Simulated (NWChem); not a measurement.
```csv
,SMILES,formula,geometry optimised at
A,Br[Si](F)(F)Br,SiBr2F2,PBE0/def2-SVP
B,[Si@H](O)(C(=O)O)F,CH3FO3Si,PBE-D3(BJ)/def2-SVP
C,Cl[Si](F)(C=O)F,CHClF2OSi,PBE0/def2-SVP
D,O[Si@](F)(Cl)CF,CH3ClF2OSi,PBE0/def2-SVP
```

Problem. Rank by solvation free energy in water, lowest first, as NWChem gives it at PBE0/def2-SVP with SMD on gas-phase geometries. Flexible species stand in one conformer each, which need not be the lowest.

Solution. B (-7.0 kcal/mol), D (-4.7 kcal/mol), C (-1.0 kcal/mol), A (0.2 kcal/mol)
